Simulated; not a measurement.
Start from `FC[S][SnH2][Cl]` and change one atom or group to get `FC[S][SnH3]`.

PBE0-D4/def2-TZVP geometries, multiplicity 1. Each molecule was computed in one conformer, which needn't be the lowest.

Elements past krypton have def2 core potentials.

```csv
property,`FC[S][SnH2][Cl]`
LUMO energy (B3LYP/def2-TZVPP) / eV,-1.51
size of the dipole moment (ωB97M-V/def2-TZVPP) / D,1.23
HOMO energy (B3LYP/def2-TZVPP) / eV,-7.43
size of the dipole moment (PBE/def2-TZVPP) / D,1.09
HOMO energy (ωB97M-V/def2-TZVPP) / eV,-9.86
HOMO energy (PBE0/def2-TZVPP) / eV,-7.67
```

Give the same properties after the change, and the shifts. (An estimate is asked.)

Computed: 
| property | `FC[S][SnH3]` | shift |
| --- | --- | --- |
| LUMO energy (B3LYP/def2-TZVPP) / eV | -0.87 | 0.64 |
| size of the dipole moment (ωB97M-V/def2-TZVPP) / D | 1.51 | 0.28 |
| HOMO energy (B3LYP/def2-TZVPP) / eV | -7.03 | 0.40 |
| size of the dipole moment (PBE/def2-TZVPP) / D | 1.37 | 0.28 |
| HOMO energy (ωB97M-V/def2-TZVPP) / eV | -9.45 | 0.41 |
| HOMO energy (PBE0/def2-TZVPP) / eV | -7.26 | 0.41 |

With PBE0 the HOMO rises by 0.41 eV and the LUMO rises by 0.62 eV, so the gap widens by about 0.21 eV. PBE moves the HOMO by 0.39 eV and ωB97M-V by 0.41 eV. Dipoles are sizes alone; their direction can turn.

B3LYP here is the variant with VWN-RPA as its local correlation; programs differ in this.

Positive LUMOs are unbound, so they and the gaps depend on the basis.

Wall-clock times of runs on species here (9 atoms): PBE0-D4/def2-TZVPP single point (2 runs), 3.9 to 7 s each on 2 to 4 threads; wB97M-V/def2-TZVPP single point (2 runs), 14 to 23 s each on 2 to 4 threads; PBE0-D4/def2-TZVP relaxation (2 runs), 15 to 91 s each on 2 to 4 threads, plus one NVIDIA H100 GPU for one of the runs. They ran on AMD EPYC 7R13 or Arm Neoverse N1. The hosts and some GPUs were shared, and the program was a development build.
